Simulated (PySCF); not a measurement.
## Nuclear repulsion and electron count by hand

System: F₄V, charge +1, singlet, at a GFN2-xTB geometry (such geometries of metal compounds can be far from the true shape) (the multiplicity is a formal guess). Level: PBE/STO-3G (PySCF). Sums are taken with unrounded values, so a last digit can differ.

Coordinates (Å):

```
atom         x         y         z
----  --------  --------  --------
V1     0.00000   0.00000   0.00000
F2     1.05787   0.73619  -0.92212
F3     0.75522  -0.97143   0.99867
F4    -0.99429  -0.84029  -0.90370
F5    -0.81880   1.07553   0.82715
```

### Question
Work out the nuclear repulsion energy and the numbers of alpha and beta electrons.

### Answer
In atomic units each pair adds Z_i Z_j / r_ij, with r in bohr (1 bohr = 0.529177 Å).
| pair | r (Å) | r (bohr) | Z_i Z_j | term (Eh) |
|---|---|---|---|---|
| V1-F2 | 1.5847 | 2.9947 | 207 | 69.1218 |
| V1-F3 | 1.5847 | 2.9947 | 207 | 69.1218 |
| V1-F4 | 1.5847 | 2.9947 | 207 | 69.1218 |
| V1-F5 | 1.5847 | 2.9947 | 207 | 69.1218 |
| F2-F3 | 2.5879 | 4.8903 | 81 | 16.5632 |
| F2-F4 | 2.5879 | 4.8903 | 81 | 16.5632 |
| F2-F5 | 2.5879 | 4.8903 | 81 | 16.5632 |
| F3-F4 | 2.5879 | 4.8903 | 81 | 16.5632 |
| F3-F5 | 2.5879 | 4.8903 | 81 | 16.5632 |
| F4-F5 | 2.5879 | 4.8903 | 81 | 16.5632 |
The sum is 375.8668 Eh; PySCF gives 375.8668 Eh. The atomic numbers add up to 59, so at charge +1 there are 58 electrons; multiplicity 1 means 0 unpaired, so 29 alpha and 29 beta.
